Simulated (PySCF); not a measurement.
PBE0-D3(BJ)/def2-SVP geometry optimisation, gas phase with PySCF 2.14 and geomeTRIC: [Ag(CN)4]-, charge -1, multiplicity 1. Start (model start, shaken):

```
9

Ag    0.0000    0.0045   -0.0041
C     2.0166   -0.0068   -0.0149
N     3.1959    0.0201   -0.0074
C    -2.0393    0.0073    0.0053
N    -3.1934   -0.0140   -0.0004
C     0.0104    2.0098   -0.0069
N    -0.0285    3.1757   -0.0276
C    -0.0035   -2.0490    0.0041
N     0.0024   -3.1978   -0.0377
```

```csv
step,E − E(start) / kcal mol⁻¹,largest force / Eh bohr⁻¹
0,0.00,0.04308
1,-1.36,0.00167
2,-1.39,0.00095
3,-1.41,0.00058
4,-1.42,0.00047
5,-1.42,0.00026
```

The optimisation met its thresholds. End point:

```
9

Ag   -0.0050   -0.0060   -0.0085
C     2.0016    0.0048   -0.0122
N     3.1632    0.0089   -0.0134
C    -2.0115   -0.0151   -0.0028
N    -3.1730   -0.0190    0.0009
C    -0.0095    2.0006   -0.0114
N    -0.0091    3.1622   -0.0135
C     0.0004   -2.0125   -0.0127
N     0.0035   -3.1741   -0.0161
```

Metal–donor distances, start → end: C2 2.017 → 2.007 Å, C4 2.039 → 2.007 Å, C6 2.005 → 2.007 Å, C8 2.054 → 2.007 Å.

No frequencies were computed, so the end point may be a saddle point.

The job took 73 s on one thread of Arm Neoverse V1 (shared host), with 143 basis functions and a peak of 0.57 GiB, launched as `OMP_NUM_THREADS=1 python lf_run.py task.json out`.
